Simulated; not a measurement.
CH7BOSi (`BOC[SiH3]`). The species carries charge 0 and has multiplicity 1. The geometry is a stationary point of PBE0-D4/def2-TZVP. It is one conformer, not always the lowest.

```xyz
11

B     1.605   -1.273    0.410
O     0.480   -1.047   -0.282
C    -0.620   -0.331    0.270
Si   -0.866    1.305   -0.650
H     2.474   -1.870   -0.155
H     1.706   -0.885    1.545
H    -1.514   -0.954    0.168
H    -0.463   -0.148    1.339
H     0.348    2.146   -0.493
H    -1.111    1.051   -2.092
H    -2.039    2.006   -0.061
```

**Question.** What is the dipole moment at PBE/def2-TZVPP? (Best estimate.)

**Answer.** The program gave: 1.49 D, with components (-1.27, 0.45, 0.64) D in this frame, pointing from negative to positive charge.

**Question.** And with r2SCAN, B3LYP, ωB97M-V? (An estimate is asked.)

**Answer.** The program gave: r2SCAN 1.47 D, B3LYP 1.48 D, ωB97M-V 1.49 D.

**Question.** Give the Mulliken charges with PBE, ωB97M-V, B3LYP in def2-TZVPP. (Estimate.)

**Answer.** The program gave:
```json
{"atom": "B1", "PBE": "0.03", "ωB97M-V": "-0.01", "B3LYP": "0.05"}
{"atom": "O2", "PBE": "-0.18", "ωB97M-V": "-0.27", "B3LYP": "-0.27"}
{"atom": "C3", "PBE": "-0.05", "ωB97M-V": "-0.14", "B3LYP": "-0.06"}
{"atom": "Si4", "PBE": "0.21", "ωB97M-V": "0.19", "B3LYP": "0.28"}
{"atom": "H5", "PBE": "-0.01", "ωB97M-V": "0.05", "B3LYP": "0.01"}
{"atom": "H6", "PBE": "-0.03", "ωB97M-V": "0.03", "B3LYP": "-0.01"}
{"atom": "H7", "PBE": "0.10", "ωB97M-V": "0.12", "B3LYP": "0.10"}
{"atom": "H8", "PBE": "0.07", "ωB97M-V": "0.10", "B3LYP": "0.08"}
{"atom": "H9", "PBE": "-0.05", "ωB97M-V": "-0.02", "B3LYP": "-0.06"}
{"atom": "H10", "PBE": "-0.04", "ωB97M-V": "-0.02", "B3LYP": "-0.06"}
{"atom": "H11", "PBE": "-0.05", "ωB97M-V": "-0.03", "B3LYP": "-0.07"}
```

B3LYP here is the variant with VWN-RPA as its local correlation; programs differ in this.

Wall-clock times of runs on this molecule (11 atoms): PBE0-D4/def2-TZVPP single point, 3.6 s; B97M-V/def2-TZVPP single point, 13 s; wB97M-V/def2-TZVPP single point, 14 s; PBE0-D4/def2-TZVP relaxation, 38 s; PBE0-D4/def2-TZVP vibrational analysis, 2.8 min. They ran on 2 threads of Arm Neoverse V1. The hosts were shared with other jobs. The program was a development build.
